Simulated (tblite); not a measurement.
Method: GFN2-xTB as coded in tblite; computed harmonic values from a numerical Hessian at the method's own geometry, unscaled. This tight-binding method is rough: wavenumbers can miss measured ones by several per cent, in bad cases by 10 to 20. One conformer each. Thermal functions are those of the rigid rotor and harmonic oscillator, without mixing of conformers.

Question: Order these by their ideal-gas entropy at 298.15 K and 1 bar, highest first (J/(mol K)).
A. `CCc1pccs1`
B. `N(c1snnc1)(C)C`
C. `O=CN[C@H]1C=CC1`
D. `CSC1=CN=NN1C`
E. `CN(C)[c+]1cc1`

Answer: D (386.6), B (382.3), A (366.5), C (344.8), E (334.6).

| SMILES | atoms | mass (u) | symmetry number | modes under 300 cm⁻¹ | ZPE (kJ/mol) | S translation (J/(mol K)) | S rotation | S vibration | S | Cp |
| --- | --- | --- | --- | --- | --- | --- | --- | --- | --- | --- |
| CSc1cnnn1C | 15 | 129.04 | 1 | 7 | 295.8 | 169.5 | 119.8 | 97.3 | 386.6 | 132.2 |
| CN(C)c1cnns1 | 15 | 129.04 | 1 | 6 | 295.9 | 169.5 | 119.1 | 93.7 | 382.3 | 132.1 |
| CCc1pccs1 | 14 | 130.00 | 1 | 5 | 276.6 | 169.6 | 119.1 | 77.8 | 366.5 | 123.1 |
| O=CN[C@H]1C=CC1 | 14 | 97.05 | 1 | 4 | 290.2 | 165.9 | 114.0 | 64.9 | 344.8 | 110.6 |
| CN(C)[c+]1cc1 | 14 | 82.07 | 2 | 5 | 304.8 | 163.8 | 104.7 | 66.0 | 334.6 | 112.7 |

Entropies and Cp are for 298.15 K and 1 bar.

Cost: 3 of the runs behind this (GFN2-xTB harmonic vibrations; inputs of 14 atoms) took 0.28 to 1.1 s of wall time each, on one thread of various Arm Neoverse and Intel Xeon processors. The hosts were shared, so the times are rough.
